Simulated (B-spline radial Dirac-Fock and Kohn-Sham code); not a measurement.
## How the binding energies of Lr⁸⁵⁺ add up

System: lawrencium as Lr⁸⁵⁺, configuration 1s2 2s2 2p6 3s2 3p6; nuclear rms radius 5.9465 fm (A = 266).

Input of the calculation (task.json; shells as n, l, electrons):

```json
{"items": [{
  "Z": 103,
  "q": 85,
  "cfg": [[1, 0, 2], [2, 0, 2], [2, 1, 6], [3, 0, 2], [3, 1, 6]],
  "A": 266,
  "rrms": 5.9465,
  "do": ["binding"]
}]}
```

Command: `python xray_run.py task.json out`

These are calculated numbers from a radial finite-basis atomic code; the model is Dirac-Fock energy differences between relaxed states, corrected for Breit and QED terms. No correlation. Energies are counted from the vacuum level.

All terms are in eV, carry their sign (relaxation lowers the binding energy) and add up to the binding energy; ⟨r⟩ is the mean radius of the orbital in the initial state.

```tsv
subshell	−ε (Koopmans)	relaxation	Gaunt	retardation	QED	binding energy	⟨r⟩ (bohr)
K	162320.4	-47.01	-798.09	78.09	-386.66	161166.7	0.011
L1	38219.3	-10.36	-102.32	8.11	-70.57	38044.2	0.047
L2	37310.3	-14.61	-163.73	10.83	-10.59	37132.1	0.037
L3	30369.2	-9.41	-92.60	22.87	-10.72	30279.4	0.049
M1	14969.4	-1.30	-25.90	2.77	-18.42	14926.5	0.117
M2	14599.1	-1.76	-40.78	3.19	-3.61	14556.1	0.109
M3	12733.8	-1.12	-24.15	6.99	-3.74	12711.8	0.126
```

For the deepest level, K (1s), the Breit terms make up -0.447 % of the binding energy, QED -0.240 % and orbital relaxation -0.029 %.

Spin-orbit splittings: 2p 6852.8 eV, 3p 1844.3 eV.

Going to the tabulated ground configuration of the next ion removes an electron from M3 (3p3/2), computed at 12711.8 eV. NIST lists 12710 ± 220 eV as the ionisation energy of this species (theoretical), -1.79 eV from the computed value, within the stated uncertainty.
